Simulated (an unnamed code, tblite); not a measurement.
Series [M(CO)6]n isoelectronic: E(high spin) − E(low spin) (eV) at several levels, gas phase, relaxed structures; the unnamed code, xTB through tblite. Each state is relaxed at the level in the geometry column; the other columns are single points. Core potentials for Mo, W in the def2 sets, no spin–orbit coupling. xTB has no spin-polarisation term. Singlets are spin-restricted. Names give formal oxidation states. The structures are stationary points that may keep the symmetry of their start. Remarks come from the PBE and PBE0 runs and from stability tests at other levels; not every state was tested.

```tsv
species	state	geometry	GFN1-xTB	GFN2-xTB	PBE-D4/def2-TZVP	r2SCAN-D4/def2-TZVP	PBE0-D4/def2-TZVP	remarks
W(CO)6 (WC6O6)	triplet − singlet	r2SCAN-D4/def2-SVP	3.22	2.45	3.08	3.09	3.19	–
Mo(CO)6 (MoC6O6)	triplet − singlet	PBE-D4/def2-SVP	2.87	2.86	3.07	3.08	3.18	–
Cr(CO)6 (CrC6O6)	triplet − singlet	PBE-D4/def2-SVP	2.46	2.49	2.83	2.74	2.68	restricted SCF unstable in HF
```

Over the 3 species that have every level, the mean is 2.85 at GFN1-xTB, 2.60 at GFN2-xTB, 2.99 at PBE-D4/def2-TZVP, 2.97 at r2SCAN-D4/def2-TZVP, 3.02 at PBE0-D4/def2-TZVP.

The unnamed code was a development build.
